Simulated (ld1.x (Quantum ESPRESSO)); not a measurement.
Plane-wave convergence, TM potential for Pu (Z = 94)

* Element: Pu (Z = 94)
* Generator: ld1.x (Quantum ESPRESSO) 7.5
* Type: norm-conserving Troullier–Martins (Kleinman–Bylander form)
* Functional: PBEsol
* Relativity: fully relativistic
* Frozen core: [Rn]
* Valence charge: 8
* Reference configuration: 5f6 6d0 7s1.75 7p0.25
* Partial waves: 7s (bound): rc 2.70 bohr; 7p (bound): rc 4.20 bohr; 6d (bound, empty): rc 2.45 bohr; 5f (bound): rc 1.35 bohr
* Local potential: all-electron potential smoothed inside 3.55 bohr (lloc = -1)
* Core correction: a·sin(br)/r model core, default radius (core density twice the valence density)

Open shells are filled in proportion to 2j + 1 (rel_dist='average').

The pseudo-atom Hamiltonian at the reference potential is diagonalised in spherical Bessel functions j_l(qr) that vanish at 20 bohr, with q² up to the cutoff. All-electron valence levels (Ry): 7s -0.3050, 7p1/2 -0.1151, 7p3/2 -0.0750, 6d3/2 -0.1415, 6d5/2 -0.1102, 5f5/2 -0.2116, 5f7/2 -0.1372.

Task: How do the lowest levels (Ry) of each channel move with the cutoff, and are there ghosts?

Result:

```
cutoff (Ry)     s #1  p1/2 #1  p1/2 #2  p3/2 #1  p3/2 #2  d3/2 #1  d3/2 #2  d5/2 #1  f5/2 #1  f5/2 #2  f7/2 #1  f7/2 #2  Σ f·Δε (mRy)
          8  -0.3001  -0.1150   0.0298  -0.0748   0.0426  -0.1351   0.0400  -0.1072   0.0822   0.1952   0.0822   0.1952        1515.7
         18  -0.3044  -0.1151   0.0298  -0.0748   0.0426  -0.1413   0.0395  -0.1101   0.0822   0.1951   0.0822   0.1951        1508.2
         40  -0.3049  -0.1151   0.0298  -0.0748   0.0426  -0.1415   0.0395  -0.1102   0.0821   0.1943   0.0821   0.1942        1506.9
         60  -0.3050  -0.1151   0.0298  -0.0748   0.0426  -0.1415   0.0395  -0.1102   0.0814   0.1667   0.0815   0.1719        1502.9
        110  -0.3050  -0.1151   0.0298  -0.0748   0.0426  -0.1415   0.0395  -0.1102  -0.2059   0.0825  -0.1329   0.0826          29.2
        180  -0.3050  -0.1151   0.0298  -0.0748   0.0426  -0.1415   0.0395  -0.1102  -0.2114   0.0825  -0.1372   0.0826           0.3
        400  -0.3050  -0.1151   0.0298  -0.0748   0.0426  -0.1415   0.0395  -0.1102  -0.2115   0.0825  -0.1372   0.0826           0.0
```

Result: no extra level below or beside the all-electron valence levels (s, p1/2, p3/2, d3/2, d5/2, f5/2, f7/2 tested); 10 mRy is reached at 120 Ry and 1 mRy at 140 Ry.

Its largest configuration-test error is +359 meV.

Run time: the run behind this took 3.8 s (wall time) on one thread (processor not recorded).
